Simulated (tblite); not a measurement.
Species: C5H7PS.
Numbering: `[CH3:1][c:2]1[p:3][cH:4][s:5][c:6]1[CH3:7]` (hydrogens: H8, H9, H10 on C1; H11 on C4; H12, H13, H14 on C7)

Computed geometry: GFN2-xTB, gas phase.

Q: What internal coordinates does the optimisation give?

A: 
```tsv
bond	length (Å)
C1–C2	1.499
C2–P3	1.779
P3–C4	1.701
C4–S5	1.713
S5–C6	1.729
C6–C7	1.492
C2–C6	1.361
C1–H8, C1–H9, C1–H10	1.089
C4–H11	1.075
C7–H12, C7–H13, C7–H14	1.089
```

Bonds in one row agree within 0.01 Å and their mean is given. A selection of angles:
```tsv
angle	degrees
C2–C1–H8	110.6
C2–C1–H10	110.3
H8–C1–H9	107.8
H8–C1–H10	108.7
C1–C2–P3	121.2
C1–C2–C6	121.7
P3–C2–C6	117.1
C2–P3–C4	93.2
P3–C4–S5	118.4
P3–C4–H11	125.0
S5–C4–H11	116.6
C4–S5–C6	95.2
S5–C6–C7	118.7
C2–C6–S5	116.1
C2–C6–C7	125.2
C6–C7–H12	110.3
C6–C7–H14	110.6
H12–C7–H13	107.7
H12–C7–H14	108.8
```

Of the pairs four or more bonds apart, C7···H8 is among the closest relative to their van der Waals radii: 2.97 Å, 102 % of the sum of Bondi's values. The C–C distances run from 1.361 Å (C2–C6, aromatic) to 1.499 Å (C1–C2, drawn single), a spread of 0.138 Å. The 2 C–P bonds span 1.701 Å (P3–C4, aromatic) to 1.779 Å (C2–P3, aromatic), a spread of 0.078 Å. The 5-membered ring C2–P3–C4–S5–C6 has internal angles of 93.2° to 118.4°; it is planar, 0.00 Å rms from its mean plane, widest ring torsion 0°. The 7 heavy atoms lie in one plane (0.001 Å rms). P3 (phosphorus bonded to 2 C) is bent (angle 93.2°). S5 (thiophene-type sulfur) is bent (angle 95.2°).

Point group: Cs (every atom within 0.08 Å of its image). Its GFN2-xTB frequencies are all real (lowest 99 cm⁻¹).

Wall time of the runs with 14 atoms in the input: GFN2-xTB harmonic vibrations run, 0.36 s; GFN2-xTB geometry optimisation, 0.64 s. They ran on one thread of Arm Neoverse V2. This isn't a like-for-like benchmark. The hosts were shared, so the times are rough.
